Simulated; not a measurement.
Reactions of C₂H₆BFSe (`CC[Se]BF`).

Calculated with an electronic-structure code (gas phase, PBE0-D4/def2-TZVP geometries, no zero-point term in ΔE). CBS: MP2 limit from def2 TZ/QZ plus the TZ coupled-cluster correction, frozen cores. This one scheme is used for every species. Functionals use def2-TZVPP. For Ga, Ge, Se outer-core shells are correlated without core-valence functions, which leaves a few kJ/mol of doubt a bond. Scalar relativity is left out up to krypton. Each species was taken in one conformer, which may not be the lowest.

```
                                                            reaction  ωB97M-V (kcal/mol)
`CC[Se]BF` + `[OH][Ga]([SH])[SH]` → `C[O][Ga]([SH])[SH]` + `C[Se]BF`                14.4
                          `CC[Se]BF` + `CNC` → `CCN(C)C` + `FB[SeH]`                 3.1
                           `CC[Se]BF` + `OBO` → `CC[Se]B(O)O` + `BF`                 6.5
  `CC[Se]BF` + `[SiH3][NH][GeH3]` → `C[N]([SiH3])[GeH3]` + `C[Se]BF`                10.6
```

Question: Give the CCSD(T)/CBS values in the same order. (Best estimate.)

Answer: The calculation gave: 15.4, 3.7, 6.4, 11.1 kcal/mol.

Largest T1 diagnostic: 0.013, for `C[O][Ga]([SH])[SH]`.

Wall times of runs on species here: PBE0-D4/def2-TZVP vibrational analysis (8 runs), 2.1 s to 9.5 min each. They ran on 2 to 4 threads of AMD EPYC (where recorded), plus one NVIDIA H100 GPU for one of the runs. Some shared hosts and GPUs; development build.
